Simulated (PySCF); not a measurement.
# Telling isomers of C7H6FNSi apart by NMR

Single conformer, no solvent, rapidly exchanging positions averaged, no relativistic terms. Geometry from GFN2-xTB; GIAO PBE0/pcSseg-1 shieldings; PySCF 2.14.

References, each an isolated molecule treated in the same way: TMS for ¹H (31.72 ppm), ¹³C (186.93 ppm). Splittings of carbon signals by F and P are missing where no couplings were computed. Where no couplings were computed, multiplicities follow the n + 1 count of equivalent neighbours, and m marks all less simple cases (inequivalent or close neighbours, rings, F or P nearby). Shifts are as computed. Against solution values, carbons near 30 ppm lie about +3 ppm off and those near 130 ppm about +5 ppm. Of 1309 compounds with measured shifts, 239 miss one by over three times the rms of a fit or turn the order of signals round; such compounds aren't used in these exercises.

(1) Tabulate the signals of `C=C[SiH2]/C(F)=C/C#CC#N`, `N#C/C=C1C=C/C(=C/F)[SiH2]\1`, `N#C[SiH2]/C=C1C=CC\1=C/F`, `N#C/C=C1C=C/C(=C/F)[SiH2]/1` and their relative energies.

(2) What is the quickest way to tell C=C[SiH2]/C(F)=C/C#CC#N from N#C/C=C1C=C/C(=C/F)[SiH2]\1?

(3) What is the quickest way to tell N#C/C=C1C=C/C(=C/F)[SiH2]\1 from N#C[SiH2]/C=C1C=CC\1=C/F?

(4) What is the quickest way to tell C=C[SiH2]/C(F)=C/C#CC#N from N#C[SiH2]/C=C1C=CC\1=C/F?

Results:

(1) 
```json
{"SMILES": "C=C[SiH2]/C(F)=C/C#CC#N", "carbon types": "4×C 2×CH 1×CH2", "δC": "199.4, 149.7, 135.2, 111.5, 106.8, 83.5, 76.8", "δH": "6.72 (m, 1H), 6.46 (m, 1H), 6.32 (m, 1H), 5.41 (m, 1H), 4.76 (m, 2H)", "E rel. (kcal/mol)": "44.7"}
{"SMILES": "N#C/C=C1C=C/C(=C/F)[SiH2]\\1", "carbon types": "3×C 4×CH", "δC": "168.4, 167.5, 149.0, 145.6, 124.5, 121.4, 108.2", "δH": "7.68 (m, 1H), 7.35 (d, 1H), 6.97 (m, 1H), 5.43 (s, 1H), 4.95 (s, 2H)", "E rel. (kcal/mol)": "0.3"}
{"SMILES": "N#C[SiH2]/C=C1C=CC\\1=C/F", "carbon types": "3×C 4×CH", "δC": "165.8, 156.4, 151.1, 143.9, 133.3, 125.8, 97.7", "δH": "7.91 (m, 1H), 7.79 (m, 1H), 6.91 (m, 1H), 4.84 (m, 1H), 4.83 (m, 2H)", "E rel. (kcal/mol)": "30.2"}
{"SMILES": "N#C/C=C1C=C/C(=C/F)[SiH2]/1", "carbon types": "3×C 4×CH", "δC": "170.0, 168.5, 149.8, 145.2, 125.1, 125.1, 109.9", "δH": "7.65 (m, 1H), 6.89 (m, 1H), 6.73 (m, 1H), 5.84 (s, 1H), 5.10 (s, 2H)", "E rel. (kcal/mol)": "0.0"}
```

Energies are electronic energies at PBE0/pcSseg-1 on these geometries, without zero-point or thermal terms, each for the one conformer computed, which needn't be the lowest.

(2) Both give the same number of carbon signals, but DEPT or the intensities differ. The first has a terminal =CH2 carbon at 149.7 ppm, the second an alkene CH at 168.4 ppm. Their most deshielded carbons lie at 199.4 and 168.4 ppm. In the proton spectra the most deshielded non-exchanging signals are 6.72 (m, 1H) and 7.68 (m, 1H).

(3) Both give the same number of carbon signals, with the same numbers of each carbon type, so the positions decide. The first has an alkene CH at 168.4 ppm, the second an alkene CH at 97.7 ppm. Their most deshielded carbons lie at 168.4 and 165.8 ppm.

(4) Both give the same number of carbon signals, but DEPT or the intensities differ. The first has a terminal =CH2 carbon at 149.7 ppm, the second a fully substituted alkene carbon (C) at 165.8 ppm. Their most deshielded carbons lie at 199.4 and 165.8 ppm. In the proton spectra the most deshielded non-exchanging signals are 6.72 (m, 1H) and 7.91 (m, 1H).

Run times: 4 timed runs behind this (PBE0/pcSseg-1 NMR shielding; inputs of 16 atoms) took 55 to 94 s of wall time each, on one thread of Arm Neoverse N1 or Intel Xeon at 2.7 GHz. The hosts were shared with other jobs, which can slow a run.
